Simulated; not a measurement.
Species: the uranium ion U74+. Configuration: [Ar] (the NIST ground configuration). Method: scalar-relativistic Kohn-Sham, AM05, spin-polarised, spherical densities, finite nucleus; Fermi nuclear charge, rms radius 5.8571 fm; computed with a radial shooting solver on a logarithmic mesh with Libxc functionals.

Normalised radial functions P(r) = r R(r), r in bohr:

```
   r/bohr * 3p, o 3d (the largest magnitude, 2.92, reaches the edge; | marks zero, & curves that meet)
0.0009349                             &
 0.001287                             &
 0.001773                             o*
 0.002442                             o*
 0.003362                             o*
 0.004668                             o *
 0.006428                             o   *
 0.008852                             o     *
  0.01219                             |o       *
  0.01679                             | o         *
  0.02312                             |  o            *
  0.03184                             |      o         *
   0.0442                             |           o*
  0.06086                             | *                o
  0.08382               *             |                        o
   0.1154   *                         |                          o
    0.159    *                        |                    o
   0.2189               *             |          o
   0.3015                         *   |  o
   0.4185                             &
```

3p: eigenvalue -9918.6 eV, 1 radial node at r = 0.0634 bohr, <r> = 0.141 bohr, 90 % of the charge inside 0.210 bohr. 3d (empty): eigenvalue -9182.8 eV, 0 radial nodes, <r> = 0.126 bohr, 90 % of the charge inside 0.192 bohr.

The run behind this needed 0.17 s of wall time on one thread (processor not recorded).
